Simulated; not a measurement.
Q: All-electron atom: Fm3+ in [Rn] 5f11. Method: Dirac Kohn-Sham, LDA (Slater exchange, VWN5 correlation), spin-unpolarised, spherical densities, finite nucleus; open shells are shared between the two j in proportion to 2j + 1; Fermi nuclear charge, rms radius 5.89 fm (estimated from 0.836 A^(1/3) + 0.57 fm); computed with a radial shooting solver on a logarithmic mesh with Libxc functionals.

Spin-orbit splittings of the eigenvalues, e(l+1/2) - e(l-1/2), with zeta = 2 splitting/(2l+1) and mean radii in bohr:

| shell | occ. | splitting (eV) | zeta (eV) | <r> j=l-1/2 | <r> j=l+1/2 |
|---|---|---|---|---|---|
| 2p | 6 | 5840 | 3893 | 0.03952 | 0.05090 |
| 3p | 6 | 1375 | 916.4 | 0.1209 | 0.1412 |
| 3d | 10 | ? | ? | 0.1211 | 0.1270 |
| 4p | 6 | 373.4 | 248.9 | 0.2761 | 0.3150 |
| 4d | 10 | 66.32 | 26.53 | 0.3085 | 0.3197 |
| 4f | 14 | 18.43 | 5.264 | 0.3023 | 0.3076 |
| 5p | 6 | 97.42 | 64.95 | 0.5835 | 0.6653 |
| 5d | 10 | 14.43 | 5.773 | 0.7266 | 0.7546 |
| 5f | 11 | 2.093 | 0.5980 | 1.048 | 1.080 |
| 6p | 6 | 15.77 | 10.52 | 1.371 | 1.620 |
| 6d | 0 | 1.166 | 0.4663 | 2.235 | 2.333 |

Estimate the 3d splitting.

A: 264.4 eV (zeta = 105.7 eV).

The run behind this needed 0.27 s of wall time on one thread (processor not recorded).
